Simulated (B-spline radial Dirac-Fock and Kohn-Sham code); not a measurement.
Ra: scattering cross sections and density moments

System: the free radium atom in the configuration 1s2 2s2 2p6 3s2 3p6 3d10 4s2 4p6 4d10 4f14 5s2 5p6 5d10 6s2 6p6 7s2.

The run's input, task.json:

```json
{"items": [{
  "Z": 88,
  "q": 0,
  "cfg": [[1, 0, 2], [2, 0, 2], [2, 1, 6], [3, 0, 2], [3, 1, 6], [3, 2, 10], [4, 0, 2], [4, 1, 6], [4, 2, 10], [4, 3, 14], [5, 0, 2], [5, 1, 6], [5, 2, 10], [6, 0, 2], [6, 1, 6], [7, 0, 2]],
  "A": 226,
  "rrms": 5.7211,
  "do": ["scatter"],
  "s": [0.0, 0.05, 0.1, 0.15, 0.2, 0.25, 0.3, 0.35, 0.4, 0.45, 0.5, 0.6, 0.7, 0.8, 0.9, 1.0, 1.1, 1.2, 1.4, 1.6, 1.8, 2.0, 2.5, 3.0, 3.5, 4.0, 5.0, 6.0],
  "pz": [0, 0.1, 0.2, 0.3, 0.4, 0.5, 0.6, 0.8, 1.0, 1.2, 1.4, 1.6, 1.8, 2.0, 2.5, 3.0, 4.0, 5.0, 7.0, 10.0, 15.0, 20.0, 30.0, 40.0, 60.0, 100.0],
  "hv_scatter": [1000, 2000, 5000, 8047.8, 10000, 17479.3, 20000, 30000, 50000, 100000, 200000, 500000, 1000000]
}]}
```

Command: `python xray_run.py task.json out`

Model: Dirac-Fock orbitals of the configuration average with a finite nucleus. Program: a radial atomic solver.

| Quantity | Value |
| --- | --- |
| Sum of ⟨r⟩ | 57.76 bohr |
| Sum of ⟨r²⟩ | 116.6 bohr² |
| Sum of ⟨1/r⟩ | 727.11 per bohr |
| Langevin diamagnetic susceptibility | -92.3 × 10⁻⁶ cm³/mol |
| Lamb shielding (α²/3)Σ⟨1/r⟩ | 12910 ppm |

Coherent scattering is the Thomson cross section weighted by f₀², without anomalous dispersion; incoherent scattering is Klein-Nishina weighted by S. The Lamb formula is the non-relativistic shielding expression. Electron correlation is left out.

```csv
hν (keV),coherent (b),incoherent (b),incoherent per electron (b)
1,4890,1.691,0.0192
2,4433,3.893,0.0442
5,3199,9.800,0.111
8.0478,2363,14.32,0.163
10,1981,16.77,0.191
17.4793,1124,23.60,0.268
20,954.7,25.22,0.287
30,561.7,29.92,0.340
50,270.6,34.57,0.393
100,88.38,36.26,0.412
200,26.26,32.93,0.374
500,4.846,24.76,0.281
1000,1.275,18.38,0.209
```

Incoherent scattering overtakes coherent scattering between 100 and 200 keV.

Values without a named source are computed, but for edge energies of neutral atoms, which are taken from tables.
